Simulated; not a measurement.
**Ligand exchange: Al(CH3)(SH)2 + GaH2(SH) → Al(SH)3 + GaH2(CH3)**

Species: Al(CH3)(SH)2, singlet; GaH2(SH), singlet; Al(SH)3, singlet; GaH2(CH3), singlet. The partners trade CH3 for SH: Al–CH3 and Ga–SH bonds give way to Al–SH and Ga–CH3.

Shapes, held fixed at every level: PBE0-D4/def2-TZVP. Flexible molecules stand in one conformer, not always the lowest. Programs: an electronic-structure code. Electronic energies: no zero-point or thermal term.

Problem. Estimate ΔE of this reaction.

Solution. The highest level, CCSD(T)/def2-TZVPP, gives ΔE = +9.0 kJ/mol; the levels span +6.7 to +12.4. The column of differences is taken from that level and isn't an error. No measured value is set beside it here. Relativity is left out for Ga unless named. Correlated rows may include outer-core shells of Ga, which these sets cover unevenly. Core time is wall time times threads, on shared x86 and Arm servers, and rough.

```
              level                    kind  ΔE (kJ/mol)  less CCSD(T)/def2-TZVPP core time (sum over the molecules)
      HF/def2-TZVPP            Hartree–Fock        +11.5                     +2.5                                  –
B3LYP-D4/def2-TZVPP           global hybrid        +12.4                     +3.4                               30 s
 PBE0-D4/def2-TZVPP           global hybrid        +11.7                     +2.7                               19 s
 wB97X-V/def2-TZVPP  range-separated hybrid        +10.4                     +1.4                               51 s
  B2PLYP/def2-TZVPP           double hybrid        +11.9                     +2.9                               31 s
     MP2/def2-TZVPP     perturbation theory         +6.7                     -2.3                                  –
 CCSD(T)/def2-TZVPP   coupled cluster or CI         +9.0                      0.0                            1.7 min
```

Time and hardware: 22 timed runs behind this (inputs of 5 to 9 atoms) took 1.3 to 39 s of wall time each (median 3.6 s), on 2 to 4 threads of AMD EPYC 7R13 or Intel Xeon 6975P-C (where recorded), plus one NVIDIA H100 GPU for one of the runs. For example: PBE0-D4/def2-TZVPP single point (4 runs, 5 to 9 atoms), 1.3 to 4 s each on 2 to 4 threads; PBE0-D4/def2-TZVP vibrational analysis (2 runs, 5 to 7 atoms), 30 to 39 s each on 2 to 4 threads. The times give a sense of scale, and aren't a controlled comparison. Some hosts and some GPUs were shared with other jobs. The program was a development build.
